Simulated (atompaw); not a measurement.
## Pseudopotential generation for Am (Z = 95): PAW (atompaw), PBE, scalar-relativistic.

```
Element                 : americium (Am)
Generator               : atompaw 4.2.0.5
Type                    : PAW
Functional              : PBE
Relativity              : scalar-relativistic
Frozen core             : [Rn]
Valence charge          : 9
Reference configuration : 5f6.5 6d0.5 7s2 7p0
Partial waves           : 7s (bound): rc 3.00 bohr; 7s channel at 0.1 Ry: rc 3.00 bohr; 7p (bound, empty): rc 3.00 bohr; 7p channel at 3.25 Ry: rc 3.00 bohr; 6d (bound): rc 3.00 bohr; 6d channel at 4.1 Ry: rc 3.00 bohr; 5f (bound): rc 1.50 bohr; 5f channel at 1.05 Ry: rc 1.50 bohr
Local potential         : bessel scheme, radius 2.65 bohr
Core correction         : smooth core density matched at 2.05 bohr
Augmentation charge     : besselshape compensation charge, radius 2.45 bohr; PAW radius 3.00 bohr; waves and projectors: custom rrkj gramschmidtortho
```

Results:

* Cutoffs needed: 80 Ry and 120 Ry (the cutoffs (Ry, on a coarse ladder) from which the occupation-weighted sum of valence levels, in a spherical-Bessel basis at the reference potential, stays within 10 and 1 mRy of its value at 400 Ry)
* Ghost test: ghost states, extra bound levels that the all-electron valence spectrum of the same l lacks: p at -24.5 eV, s at -3.7 eV; a true bound ghost makes a file unfit for plane-wave use (spherical-Bessel basis up to 400 Ry, 20 bohr box)
* Lowest eigenvalue of the overlap operator: 0.05 (p channel)
* Overlap eigenvalues printed by atompaw (projector basis): 0.0178, 0.997, 1.34, 1.72, 5.58, 5.66, 6.72, 18.7
* Share of each valence orbital outside the PAW sphere: 7s 75 %, 7p 96 %, 6d 52 %, 5f 3 %

Generation and tests took about 10 s on one core of a shared server CPU.
